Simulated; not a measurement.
The same atomization along the group B, Al, Ga, In.

Computed with an electronic-structure code on PBE0-D4/def2-TZVP structures; ΔE is electronic, products minus reactants. CCSD(T)/CBS is the MP2 limit (def2-TZVPP, def2-QZVPP) plus CCSD(T) − MP2 in def2-TZVPP, frozen cores. This one scheme is used for every species, atoms too. Functionals use def2-TZVPP. No spin–orbit coupling; open shells (•) take unrestricted orbitals. Spin–orbit coupling would lower the free atoms: a little for Al, B, C, Cl, O; clearly for Ga; strongly for In. Elements past krypton have def2 core potentials. For Ga, In outer-core shells are correlated without core-valence functions, so the limit isn't a true one: a few kJ/mol of doubt a bond, and 10 to 20 or more in all where bonds break to atoms. Scalar relativity is left out up to krypton. Each species was taken in one conformer, which may not be the lowest.

```
                                                     reaction  CCSD/CBS(def2) (kcal/mol)  PBE0-D4 (kcal/mol)  CCSD(T)/CBS(def2) (kcal/mol)
          `C[B-]([OH2+])(Cl)Cl` → B• + C• + 2 Cl• + 5 H• + O•                      848.3               865.3                         862.0
`[CH3][Al-]([OH2+])([Cl])[Cl]` → Al• + C• + 2 Cl• + 5 H• + O•                      836.4               838.8                         847.8
`[CH3][Ga-]([OH2+])([Cl])[Cl]` → Ga• + C• + 2 Cl• + 5 H• + O•                      793.9               798.0                         805.9
`[CH3][In-]([OH2+])([Cl])[Cl]` → In• + C• + 2 Cl• + 5 H• + O•                      768.2               769.3                         780.4
```

Largest T1 diagnostic: 0.018, for Al•.

For atomizations the MP2-based limit and the directly extrapolated one differ by several kJ/mol either way, and by 10 to 25 for some Ge, Se and Sn compounds, so smaller differences from it don't rank the levels.

Wall-clock times of runs on species here (10 atoms): PBE0-D4/def2-TZVPP single point (4 runs), 3.1 to 15 s each on 2 to 4 threads; CCSD(T)/def2-TZVPP single point (4 runs), 6 s to 8.4 min each on 2 to 4 threads, plus one NVIDIA H100 GPU for one of the runs. They ran on various AMD EPYC, Arm Neoverse and Intel Xeon processors. The hosts and some GPUs were shared with other jobs. The program was a development build.
